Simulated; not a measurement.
Reactions of C$_{3}$H$_{10}$OSi$_{2}$, SMILES `C=C[SiH](C)O[SiH3]`.

Gas-phase electronic energies from the program, PBE0-D4/def2-TZVP geometries. CCSD(T)/CBS is the MP2 limit (def2-TZVPP, def2-QZVPP) plus CCSD(T) − MP2 in def2-TZVPP, frozen cores. This one scheme is used for every species. DFT in def2-TZVPP. For Ge, Se outer-core shells are correlated without core-valence functions, which leaves a few kJ/mol of doubt a bond. Scalar relativity is left out up to krypton. One conformer a species, not always the lowest.

```csv
reaction,CCSD(T)/CBS(def2) (kJ/mol)
`C=C[SiH](C)O[SiH3]` + `ClB[SeH]` → `[SiH3][Se]BCl` + `C=C[SiH](C)O`,50
`C=C[SiH](C)O[SiH3]` + H₂O → `C=C[SiH](C)O` + `O[SiH3]`,?
`C=C[SiH](C)O[SiH3]` + `OCS` → `OCS[SiH3]` + `C=C[SiH](C)O`,47
`C=C[SiH](C)O[SiH3]` + `NC(=O)S` → `O=C(S)N[SiH3]` + `C=C[SiH](C)O`,54
`C=C[SiH](C)O[SiH3]` + H₂O → `C[SiH](O)O[SiH3]` + `C=C`,?
`C=C[SiH](C)O[SiH3]` + NH₃ → `C[SiH](N)O[SiH3]` + `C=C`,?
`C=C[SiH](C)O[SiH3]` → `C=C[SiH](C)O` + `[SiH2]`,344
`C=C[SiH](C)O[SiH3]` + H₂S → `C[SiH](S)O[SiH3]` + `C=C`,-64
`C=C[SiH](C)O[SiH3]` + `C[S][Ge][SH]` → `C[S][Ge][S]C` + `C=C[SiH2]O[SiH3]`,59
`C=C[SiH](C)O[SiH3]` + `CS[Si]S` → `CS[Si]SC` + `C=C[SiH2]O[SiH3]`,86
```

Task: Fill in the missing values. (Estimate.)

Result: The calculation gave: `C=C[SiH](C)O[SiH3]` + H₂O → `C=C[SiH](C)O` + `O[SiH3]`: +26.8 kJ/mol; `C=C[SiH](C)O[SiH3]` + H₂O → `C[SiH](O)O[SiH3]` + `C=C`: -104.9 kJ/mol; `C=C[SiH](C)O[SiH3]` + NH₃ → `C[SiH](N)O[SiH3]` + `C=C`: -58.8 kJ/mol.

Largest T1 diagnostic: 0.015, for `NC(=O)S`.

Wall-clock times of runs on species here (3 to 16 atoms): PBE0-D4/def2-TZVPP single point (22 runs), 0.2 to 8 s each on 2 to 4 threads, plus one NVIDIA H100 GPU for 4 of the runs; PBE0-D4/def2-TZVP vibrational analysis (14 runs), 0.8 s to 7.6 min each on 2 to 4 threads, plus one NVIDIA H100 GPU for 2 of the runs. They ran on various AMD EPYC, Arm Neoverse and Intel Xeon processors (where recorded). Some hosts and some GPUs were shared, and the program was a development build.
